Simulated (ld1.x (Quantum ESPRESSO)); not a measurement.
**Cutoff test, polonium (Po), PAW**

- Element: Po
- Generator: ld1.x (Quantum ESPRESSO) 7.5
- Type: PAW
- Functional: PBEsol
- Relativity: scalar-relativistic
- Frozen core: [Xe] 4f14
- Valence charge: 16
- Reference configuration: 5d10 6s2 6p4
- Partial waves: 6s (bound): rcut 1.55, rcutus 2.00 bohr; 6s channel at 0.05 Ry: rcut 1.55, rcutus 2.00 bohr; 6p (bound): rcut 2.05, rcutus 2.45 bohr; 6p channel at 0.05 Ry: rcut 2.05, rcutus 2.45 bohr; 5d (bound): rcut 1.50, rcutus 1.60 bohr; 5d channel at -2.1 Ry: rcut 1.50, rcutus 1.60 bohr; 5f channel at 0.4 Ry: rcut 2.40, rcutus 2.70 bohr; 5f channel at 2.6 Ry: rcut 2.40, rcutus 2.70 bohr
- Local potential: all-electron potential smoothed inside 1.60 bohr (lloc = -1)
- Core correction: a·sin(br)/r model core, default radius (ld1.x builds one for every PAW set, though the input has nlcc=.false.)
- Augmentation charge: BG, radius 1.20 bohr

The pseudo-atom Hamiltonian at the reference potential is diagonalised in spherical Bessel functions j_l(qr) that vanish at 20 bohr, with q² up to the cutoff. All-electron valence levels (Ry): 6s -1.2474, 6p -0.4152, 5d -2.4405.

Problem. How do the lowest levels (Ry) of each channel move with the cutoff, and are there ghosts?

Solution.

```csv
cutoff (Ry),s #1,s #2,s #3,p #1,p #2,d #1,f #1,f #2,Σ f·Δε (mRy)
8,-1.2455,-0.0439,0.0645,-0.4148,0.0261,-0.4836,0.1117,0.2340,19575.0
12,-1.2475,-0.0442,0.0644,-0.4151,0.0261,-1.1861,0.1117,0.2339,12544.9
18,-2.5445,-1.2472,-0.0442,-0.4152,0.0261,-1.8221,0.1117,0.2339,6184.3
25,-4.6606,-1.2474,-0.0442,-0.4152,0.0261,-2.1382,0.1117,0.2339,3023.3
35,-5.8527,-1.2474,-0.0442,-0.4152,0.0261,-2.4196,0.1117,0.2339,209.4
40,-6.0189,-1.2474,-0.0442,-0.4152,0.0261,-2.4380,0.1117,0.2339,24.9
50,-6.1029,-1.2474,-0.0442,-0.4152,0.0261,-2.4392,0.1117,0.2339,13.3
60,-6.1193,-1.2475,-0.0442,-0.4152,0.0261,-2.4399,0.1117,0.2339,6.3
80,-6.1260,-1.2475,-0.0442,-0.4152,0.0261,-2.4404,0.1117,0.2339,1.2
100,-6.1263,-1.2475,-0.0442,-0.4152,0.0261,-2.4404,0.1117,0.2339,0.6
120,-6.1264,-1.2475,-0.0442,-0.4152,0.0261,-2.4405,0.1117,0.2339,0.2
400,-6.1264,-1.2475,-0.0442,-0.4152,0.0261,-2.4405,0.1117,0.2339,0.0
```

Result: ghost state, extra bound levels that the all-electron valence spectrum of the same l lacks: s at -83.4 eV (a true bound ghost makes a file unfit for plane-wave use); 10 mRy is reached at 60 Ry and 1 mRy at 100 Ry.

Test run stopped at test 2 of 7 (negative rho).

Cost: the calculation behind this took 2.4 s of wall time on one thread (processor not recorded).
